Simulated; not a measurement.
Results of a calculation; reference values are marked as such.
All-electron atom: neutral fermium in [Rn] 5f11 7s2 7p1 (not the ground configuration).

Level of theory: scalar-relativistic Kohn-Sham, SCAN, spin-unpolarised, spherical densities, finite nucleus; meta-GGA in the generalised Kohn-Sham scheme; Fermi nuclear charge, rms radius 5.89 fm (estimated from 0.836 A^(1/3) + 0.57 fm) (a radial shooting solver on a logarithmic mesh with Libxc functionals).

Energy parts (Ry):
| part | energy |
|---|---|
| total | -69395.1578 |
| kinetic | 84795.0698 |
| electron-nucleus | -178556.6891 |
| Hartree | 25469.1778 |
| exchange-correlation | -1102.7163 |

Orbitals (lengths in bohr, moments of r in powers of bohr; r(90%) holds 90 % of the orbital's charge):
| orbital | occ. | eigenvalue (Ry) | <r> | <1/r> | r(90%) |
|---|---|---|---|---|---|
| 1s | 2 | -10489.25 | 0.01200 | 143.8 | 0.0224 |
| 2s | 2 | -2030.349 | 0.05030 | 33.98 | 0.0789 |
| 2p | 6 | -1631.811 | 0.04810 | 26.92 | 0.0789 |
| 3s | 2 | -527.6585 | 0.1300 | 12.41 | 0.191 |
| 3p | 6 | -418.7733 | 0.1363 | 10.46 | 0.204 |
| 3d | 10 | -335.9444 | 0.1247 | 9.589 | 0.193 |
| 4s | 2 | -141.8022 | 0.2793 | 5.433 | 0.399 |
| 4p | 6 | -106.2681 | 0.3044 | 4.672 | 0.439 |
| 4d | 10 | -74.55766 | 0.3148 | 4.211 | 0.464 |
| 4f | 14 | -42.58995 | 0.3048 | 3.868 | 0.467 |
| 5s | 2 | -33.05354 | 0.5674 | 2.507 | 0.798 |
| 5p | 6 | -21.69337 | 0.6421 | 2.136 | 0.910 |
| 5d | 10 | -10.80279 | 0.7401 | 1.800 | 1.07 |
| 5f | 11 | -0.92868 | 1.072 | 1.245 | 1.71 |
| 6s | 2 | -4.90117 | 1.250 | 1.061 | 1.78 |
| 6p | 6 | -2.30461 | 1.577 | 0.8157 | 2.28 |
| 7s | 2 | -0.47095 | 3.470 | 0.3640 | 5.12 |
| 7p | 1 | -0.13977 | 5.239 | 0.2359 | 7.81 |

The highest occupied level is 7p at -1.902 eV. Summed over all electrons, <r^2> = 108.0 bohr^2, which gives a Langevin (diamagnetic) susceptibility term of -85.5 x 10^-6 cm^3/mol. The density falls to 0.001 e/bohr^3 at r = 5.38 bohr. The electron density at the nucleus is 1.368e+07 e/bohr^3 (large components only).

Cost: the run behind this needed 0.22 s of wall time on one thread (processor not recorded).
